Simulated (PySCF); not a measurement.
Gas-phase reaction: GaH3 + C4H8 (1-butene) ⇌ GaH + C4H10 (n-butane)

Method: PySCF energies plus ideal-gas RRHO corrections (1 bar). S°(298 K) at PBE0/def2-TZVP differs from the NASA 1993 table for C4H8 (1-butene) (-15 J/mol/K), C4H10 (n-butane) (-9 J/mol/K); whether the harmonic model or the table's entry is off was not settled. † marks an energy on the PBE0/def2-TZVP geometry and frequencies; other levels use their own. CCSD(T) freezes the core. 6-31G* has spherical d functions here. All species are closed-shell singlets. B3LYP is the form with VWN-RPA correlation. Ga: all electrons, no relativistic terms. GaH3, GaH: computed as isolated molecules; such fragments, hydroxides, amides, oligomers or adducts are transient or little studied in the gas. CCSD(T) isn't extrapolated to the basis-set limit. The harmonic model lacks anharmonicity and excited electronic states, which grow with temperature; levels with a mode under 35 cm⁻¹ are left out. Internal rotation in C4H8 (1-butene), C4H10 (n-butane) is treated as a harmonic vibration of one conformer, which makes the entropy rough.

```tsv
level	ΔE electronic, kJ	ΔH°(298 K), kJ	ΔS°(298 K), J/K	ΔG°(1200 K), kJ
B3LYP/def2-TZVP†	-81	-59	-11	-41
CCSD(T)/def2-SVP†	-78	-56	-11	-38
HF/6-31G*	-87	-63	-12	-44
HF/def2-TZVP†	-72	-51	-11	-33
PBE/def2-SVP	-82	-61	-12	-41
PBE/def2-TZVP†	-78	-57	-11	-39
PBE0/def2-SVP†	-84	-62	-11	-44
PBE0/def2-TZVP	-80	-59	-11	-41
r2SCAN/def2-TZVP†	-62	-41	-11	-23
ωB97M-V/def2-TZVP†	-77	-56	-11	-38
```
ΔH° is lowest at HF/6-31G* and highest at r2SCAN/def2-TZVP†. No reference value is set beside these.
